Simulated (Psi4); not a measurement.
Someone meant to run Psi4 with CCSD/STO-3G on C$_{2}$F$_{6}$, charge -1, doublet, at the geometry of the source list (a state made from the parent by changing its charge; the spin is typed, not shown lowest) (a gas-phase anion, which may not be bound at this level).

The Psi4 input:
```
memory 2 GB

molecule {
-1 2
F 
C  1 1.327605
F  2 1.327590 1 108.395814
F  2 1.327677 3 108.391287 1 117.449812
C  2 1.554513 3 110.532990 4 121.268181
F  5 1.327710 2 110.526563 3 59.996826
F  5 1.327631 6 108.391380 2 -121.276830
F  5 1.327588 7 108.395598 6 117.445441
}

set basis sto-3g
set reference uhf
set scf_type dff

energy('ccsd')
print_variables()
```

What the program printed (banner, timings and long lists left out):

```
Traceback (most recent call last):
  File "psi4", line 375, in <module>
  File "<string>", line 29, in <module>

RuntimeError:
Fatal Error: DFF is not a valid choice
The most recent 5 function calls were:

psi::PsiException::PsiException(std::__cxx11::basic_string<char, std::char_traits<char>, std::allocator<char> >, char const*, int)
psi::Data::assign(std::__cxx11::basic_string<char, std::char_traits<char>, std::allocator<char> >)
psi::Options::set_global_str(std::__cxx11::basic_string<char, std::char_traits<char>, std::allocator<char> > const&, std::__cxx11::basic_string<char, std::char_traits<char>, std::allocator<char> > const&)

Printing out the relevant lines from the Psithon --> Python processed input file:
    F  5 1.327588 7 108.395598 6 117.445441
    """)
    core.IO.set_default_namespace("")
    core.set_global_option("BASIS", "sto-3g")
    core.set_global_option("REFERENCE", "uhf")
--> core.set_global_option("SCF_TYPE", "dff")
    energy('ccsd')
    print_variables()

!----------------------------------------------------------------------------------!
!                                                                                  !
! Fatal Error: DFF is not a valid choice                                           !
! The most recent 5 function calls were:                                           !
! psi::PsiException::PsiException(std::__cxx11::basic_string<char,                 !
!     std::char_traits<char>, std::allocator<char> >, char const*, int)            !
! psi::Data::assign(std::__cxx11::basic_string<char, std::char_traits<char>,       !
!     std::allocator<char> >)                                                      !
! psi::Options::set_global_str(std::__cxx11::basic_string<char,                    !
!     std::char_traits<char>, std::allocator<char> > const&,                       !
!     std::__cxx11::basic_string<char, std::char_traits<char>,                     !
!     std::allocator<char> > const&)                                               !
!                                                                                  !
!----------------------------------------------------------------------------------!
```

### Question
Why isn't this the intended calculation, and what should change?

### Answer
scf_type has a value that isn't offered. The program stops before any SCF cycle: `Fatal Error: DFF is not a valid choice`. Mend: df, pk, direct or cd, or the default.
```diff
 set reference uhf
-set scf_type dff
```
The mended run converges to -662.78082 Eh.
